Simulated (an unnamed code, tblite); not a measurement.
Removing an electron: WCp(CF3)(CO)3 (C₉H₅F₃O₃W). The state is a singlet with charge 0. Geometry: PBE-D4/def2-SVP. The unnamed code, gas phase; energy differences of separate SCF runs; the oxidised species was run as a doublet alone.

```xyz
21

W     0.2903    0.3772    0.1495
C    -0.6841   -0.9226    1.8401
C     0.4740   -1.6276    1.3496
C     0.2194   -1.9998   -0.0120
C    -1.0872   -1.5292   -0.3573
C    -1.6472   -0.8643    0.7791
H    -0.8198   -0.5289    2.8546
H     1.3770   -1.8666    1.9242
H     0.8968   -2.5537   -0.6727
H    -1.5696   -1.6408   -1.3350
H    -2.6400   -0.4012    0.8266
C    -0.3040    0.8580   -1.9957
F     0.1827    2.0111   -2.5203
F    -1.6695    0.9299   -2.1263
F     0.0878   -0.1422   -2.8518
C     2.0336    0.5845   -0.8206
O     3.0641    0.6317   -1.3592
C     1.4355    1.3748    1.4569
O     2.0991    1.9434    2.2285
C    -0.5892    2.1767    0.2621
O    -1.1496    3.1898    0.3798
```

In the def2 sets W takes a core potential; there is no spin–orbit coupling. The xTB rows come from tblite.

(1) Estimate orbital energies and vertical ionisation energies at: GFN1-xTB; GFN2-xTB; PBE-D4/def2-SVP; PBE0-D4/def2-SVP.

Results:

(1) 
| level | −HOMO (eV) | vertical IE (eV) | −LUMO (eV) | HOMO–LUMO gap (eV) |
| --- | --- | --- | --- | --- |
| GFN1-xTB | 12.05 | 14.56 | 9.58 | 2.47 |
| GFN2-xTB | 10.61 | 13.10 | 8.57 | 2.05 |
| PBE-D4/def2-SVP | 5.76 | 8.29 | 2.72 | 3.04 |
| PBE0-D4/def2-SVP | 6.83 | 8.43 | 1.98 | 4.85 |

 Raw xTB energy differences between charge states are shifted by several eV; the methods need an empirical correction for them.

Wall-clock times with 21 atoms in the input: PBE-D4/def2-SVP single point in the unnamed code (2 runs), 7.5 to 16 s each on 4 threads; PBE0-D4/def2-SVP single point in the unnamed code (2 runs), 14 to 38 s each on 4 threads. They ran on Arm Neoverse V1. Each time covers all that its run computed. The hosts were shared, and the unnamed code was a development build.
